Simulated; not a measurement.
Stepwise reaction of `[CH3][Al]([OH])[OH]` with ammonia, as a gas-phase model of exchange steps in deposition or etching. ΔE in kJ/mol.

Isolated molecules relaxed with PBE0-D4/def2-TZVP; ΔE leaves out vibrations. CBS: MP2 limit from def2 TZ/QZ plus the TZ coupled-cluster correction, frozen cores. This one scheme is used for every species. DFT in def2-TZVPP. B3LYP here is the variant with VWN-RPA as its local correlation; programs differ in this. Each species was taken in one conformer, which may not be the lowest.

```tsv
step	reaction	PBE-D4	B3LYP-D4	ωB97M-V	CCSD(T)/CBS
1	`[CH3][Al]([OH])[OH]` + NH₃ → `[CH3][Al]([NH2])[OH]` + H₂O	48.2	50.6	49.8	47.0
```

(1) Give the row of step 2, `[CH3][Al]([NH2])[OH]` + NH₃ → `[CH3][Al]([NH2])[NH2]` + H₂O. (Estimate.)

(2) By hand: ΔE of the 2 steps together at CCSD(T)/CBS.

Results:

(1) The program gave:
| step | reaction | PBE-D4 | B3LYP-D4 | ωB97M-V | CCSD(T)/CBS |
| --- | --- | --- | --- | --- | --- |
| 2 | `[CH3][Al]([NH2])[OH]` + NH₃ → `[CH3][Al]([NH2])[NH2]` + H₂O | 49.8 | 52.3 | 51.6 | 49.0 |

(2) (47.0) + (49.0) = 96.0 kJ/mol, or 48.0 kJ/mol a step.

In ΔE the steps differ by no more than 2.0 kJ/mol. All are uphill at CCSD(T)/CBS. PBE-D4 differs from CCSD(T)/CBS by 0.8 to 1.2 kJ/mol a step. Isolated molecules leave out the surface, adducts and barriers. Largest T1 diagnostic: 0.012.

Wall-clock times of runs on species here (3 to 11 atoms): PBE-D4/def2-TZVPP single point (5 runs), 0.25 to 2.7 s each; B3LYP-D4/def2-TZVPP single point (5 runs), 0.25 to 4.2 s each; PBE0-D4/def2-TZVP relaxation (5 runs), 0.8 to 21 s each; PBE0-D4/def2-TZVP vibrational analysis (5 runs), 0.8 s to 2.2 min each. They ran on 2 to 4 threads of AMD EPYC 7R13 or Arm Neoverse V1 (where recorded). Some hosts were shared, and the program was a development build.
